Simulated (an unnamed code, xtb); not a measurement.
One start, two levels: [Al(Me)(OiPr)]+, reference geometry (rough xTB geometry).

```xyz
16

Al    -0.2112     1.0301     1.4252
C     -0.2222     2.4527     2.7803
H      0.7762     2.5242     3.2282
H     -0.9588     2.2154     3.5575
H     -0.4828     3.4049     2.3027
O     -0.2207    -0.1585     0.3471
C     -0.1469    -1.1722    -0.6915
C      1.3168    -1.4246    -0.9940
C     -0.9231    -0.6734    -1.8939
H     -0.6154    -2.0671    -0.2730
H      1.7736    -0.5310    -1.4165
H      1.4100    -2.2377    -1.7096
H      1.8495    -1.7008    -0.0856
H     -1.9406    -0.4133    -1.6078
H     -0.4389     0.2038    -2.3191
H     -0.9657    -1.4529    -2.6498
```
Charge +1, spin multiplicity 1.

With GFN2-xTB in xtb 6.7.1 the first stationary point (very flat minimum (lowest mode 9i cm⁻¹; its symmetry is not resolved)) lies 0.03 kcal/mol below the start; the intended bonds are there, in a shape that is linear; point group C1.

**Question.** What does B3LYP (VWN5)-D3(BJ)/def2-TZVP, restricted in the unnamed code give from the same start?

**Answer.** The same connectivity: the first stationary point (very flat minimum (lowest mode 12 cm⁻¹; its symmetry is not resolved)) lies 0.66 kcal/mol below the start; the intended bonds are there, in a shape that is linear; point group C1.
Distances (Å): Al1–C2 1.915, Al1–O6 1.600, C2–H3 1.092, C2–H4 1.092, C2–H5 1.091, O6–C7 1.459, C7–C8 1.514, C7–C9 1.513, C7–H10 1.091, C8–H11 1.092, C8–H12 1.091, C8–H13 1.090, C9–H14 1.090, C9–H15 1.092 (the first ones only); angles (°): C2–Al1–O6 178.8, Al1–C2–H3 109.4, Al1–C2–H4 109.4, Al1–C2–H5 109.4, H3–C2–H4 109.6, H3–C2–H5 109.6, H4–C2–H5 109.6, Al1–O6–C7 174.7, O6–C7–C8 108.5, O6–C7–C9 108.4, O6–C7–H10 104.6, C8–C7–C9 114.2, C8–C7–H10 110.3, C9–C7–H10 110.3 (the first ones only).  Bonds are judged by distance (1.2 times the sum of covalent radii, 1.32 for bridging hydrogen, 1.5 where pieces are held stiffly; atoms across a flat four-ring of two O, N, S or halogen bridges, and doubly bridged s-block atoms, are not joined).
